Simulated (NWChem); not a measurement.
System: C3H2F2O2; SMILES C=C1OC(O1)(F)F

```xyz
9

C      0.0000     0.0000     2.4785
C      0.0000     0.0000     1.1601
O      1.0095     0.0000     0.2255
C      0.0000     0.0000    -0.7281
F      0.0000     1.0654    -1.5000
F      0.0000    -1.0654    -1.5000
O     -1.0095     0.0000     0.2255
H      0.9465     0.0000     3.0162
H     -0.9465     0.0000     3.0162
```
Atoms are numbered in this order, from 1.

All runs: NWChem. Pople sets run with spherical d functions. Structure relaxed at the PBE0/def2-SVP level. Level: PBE/6-31G* with SMD (1 M gas to 1 M solution), gas-phase geometry.

| solvent | dielectric constant | solvation free energy (kcal/mol) | cavity-dispersion-structure term (kcal/mol) | dipole in solution (D) |
|---|---|---|---|---|
| water | 78.4 | 1.6 | 4.7 | 1.00 |
| n-hexane | 1.88 | -1.0 | -0.2 | 0.85 |
| ethyl acetate | 5.99 | -1.6 | -0.1 | 0.97 |
| N,N-dimethylformamide | 37.2 | -1.4 | 0.4 | 1.02 |
